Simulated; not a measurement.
Gas-phase electronic energies from the program, PBE0-D4/def2-TZVP geometries. CCSD(T)/CBS adds triple-zeta CCSD(T) − MP2 to the extrapolated MP2 energy (def2 sets, frozen cores). This one scheme is used for every species. Functionals use def2-TZVPP. B3LYP here is the variant with VWN-RPA as its local correlation; programs differ in this. One conformer a species, not always the lowest.

Reaction (substitution at a C–Si bond): `OC[SiH](O)[SiH3]` + `BO` → `BOCO` + `O[SiH2][SiH3]`

```json
{"level": "PBE-D4", "ΔE (kJ/mol)": "37.1", "difference from CCSD(T)/CBS": "1.9"}
{"level": "r2SCAN-D4", "ΔE (kJ/mol)": "33.9", "difference from CCSD(T)/CBS": "-1.3"}
{"level": "PBE0-D4", "ΔE (kJ/mol)": "35.0", "difference from CCSD(T)/CBS": "-0.2"}
{"level": "B3LYP-D4", "ΔE (kJ/mol)": "31.6", "difference from CCSD(T)/CBS": "-3.6"}
{"level": "ωB97X-V", "ΔE (kJ/mol)": "29.1", "difference from CCSD(T)/CBS": "-6.1"}
{"level": "ωB97M-V", "ΔE (kJ/mol)": "34.3", "difference from CCSD(T)/CBS": "-0.9"}
{"level": "B2PLYP", "ΔE (kJ/mol)": "28.8", "difference from CCSD(T)/CBS": "-6.4"}
{"level": "B3LYP", "ΔE (kJ/mol)": "26.1", "difference from CCSD(T)/CBS": "-9.1"}
{"level": "HF/def2-TZVPP", "ΔE (kJ/mol)": "11.4", "difference from CCSD(T)/CBS": "-23.8"}
{"level": "MP2/def2-TZVPP", "ΔE (kJ/mol)": "35.5", "difference from CCSD(T)/CBS": "0.3"}
{"level": "SCS-MP2/def2-TZVPP", "ΔE (kJ/mol)": "29.4", "difference from CCSD(T)/CBS": "-5.8"}
{"level": "CCSD/def2-TZVPP", "ΔE (kJ/mol)": "29.1", "difference from CCSD(T)/CBS": "-6.1"}
{"level": "HF/def2-QZVPP", "ΔE (kJ/mol)": "11.1", "difference from CCSD(T)/CBS": "-24.1"}
{"level": "HF/CBS(def2)", "ΔE (kJ/mol)": "11.1", "difference from CCSD(T)/CBS": "-24.1"}
{"level": "MP2/CBS(def2)", "ΔE (kJ/mol)": "39.8", "difference from CCSD(T)/CBS": "4.6"}
{"level": "CCSD/CBS(def2)", "ΔE (kJ/mol)": "33.4", "difference from CCSD(T)/CBS": "-1.8"}
{"level": "CCSD(T)/CBS", "ΔE (kJ/mol)": "35.2", "difference from CCSD(T)/CBS": "0"}
```

Largest T1 diagnostic among the species: 0.014.

The D4 term adds +5.5 kJ/mol with B3LYP and +3.2 kJ/mol with PBE0; it sums over pairs of atoms, weighted by their polarisabilities, and B3LYP, whose exchange is more repulsive, gets the larger term. In def2-TZVPP, CCSD(T) changes the Hartree–Fock value by +19.6 kJ/mol (the triples alone add +1.9 kJ/mol) and MP2 changes it by +24.1 kJ/mol.

CCSD(T)/CBS has its own doubt, a few kJ/mol and more with outer-core shells, so smaller differences from it don't rank the levels.

Wall-clock times of runs on species here (5 to 13 atoms): PBE-D4/def2-TZVPP single point (4 runs), 0.75 to 3.8 s each on 2 to 4 threads; B3LYP-D4/def2-TZVPP single point (4 runs), 0.85 to 7.5 s each on 2 to 4 threads; wB97X-V/def2-TZVPP single point (4 runs), 2.3 to 12 s each on 2 to 4 threads; MP2/def2-QZVPP single point (3 runs), 11 to 39 s each on 2 to 4 threads; CCSD(T)/def2-TZVPP single point (4 runs), 2.4 s to 5.1 min each on 2 to 4 threads, plus one NVIDIA H100 GPU for one of the runs; PBE0-D4/def2-TZVP vibrational analysis (3 runs), 13 s to 2 min each on 2 threads. They ran on various AMD EPYC, Arm Neoverse and Intel Xeon processors (where recorded). Some hosts and some GPUs were shared, so the times are rough. The program was a development build.
